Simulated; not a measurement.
Results of a calculation; reference values are marked as such.
The vanadium ion V4+, 19 electrons, occupied as [Ar] 3d1 (the NIST ground configuration). Code: a radial shooting solver on a logarithmic mesh with Libxc functionals. Model: non-relativistic Kohn-Sham, BLYP, spin-polarised, spherical densities, point nucleus; open shells are filled with parallel spins first.

Normalised radial functions P(r) = r R(r), r in bohr:

r,3d up,4s up
0.00539,0.0000,0.0503
0.006127,0.0000,0.0561
0.006963,0.0000,0.0625
0.007914,0.0000,0.0695
0.008995,0.0001,0.0769
0.01022,0.0001,0.0848
0.01162,0.0001,0.0932
0.01321,0.0002,0.1018
0.01501,0.0003,0.1106
0.0172,0.0004,0.1198
0.01954,0.0006,0.1281
0.02221,0.0009,0.1357
0.02525,0.0013,0.1420
0.02869,0.0019,0.1466
0.03261,0.0027,0.1487
0.03706,0.0038,0.1477
0.04212,0.0054,0.1426
0.04788,0.0077,0.1327
0.05441,0.0108,0.1171
0.06185,0.0150,0.0951
0.07085,0.0213,0.0642
0.08053,0.0293,0.0281
0.09153,0.0400,-0.0143
0.104,0.0541,-0.0617
0.1182,0.0726,-0.1118
0.1344,0.0965,-0.1613
0.1527,0.1268,-0.2060
0.1736,0.1646,-0.2407
0.1973,0.2110,-0.2597
0.2242,0.2665,-0.2578
0.2569,0.3360,-0.2277
0.292,0.4107,-0.1708
0.3318,0.4932,-0.0872
0.3771,0.5811,0.0181
0.4286,0.6705,0.1353
0.4872,0.7570,0.2509
0.5537,0.8350,0.3482
0.6293,0.8985,0.4100
0.7153,0.9406,0.4208
0.8129,0.9554,0.3702
0.9239,0.9398,0.2568
1.059,0.8897,0.0772
1.203,0.8140,-0.1285
1.367,0.7161,-0.3432
1.554,0.6034,-0.5379
1.766,0.4848,-0.6851
2.007,0.3692,-0.7644
2.282,0.2646,-0.7665
2.593,0.1765,-0.6954
2.947,0.1079,-0.5689
3.35,0.0597,-0.4181
3.838,0.0282,-0.2673
4.362,0.0122,-0.1554
4.957,0.0046,-0.0793
5.634,0.0015,-0.0350
6.404,0.0004,-0.0131
7.278,0.0001,-0.0041

3d up: eigenvalue -55.974 eV, 0 radial nodes, <r> = 1.08 bohr, 90 % of the charge inside 1.75 bohr. 4s up (empty): eigenvalue -39.546 eV, 3 radial nodes at r = 0.0878, 0.369, 1.11 bohr, <r> = 2.31 bohr, 90 % of the charge inside 3.30 bohr.

The calculation behind this needed 0.09 s (wall time) on one thread (processor not recorded).
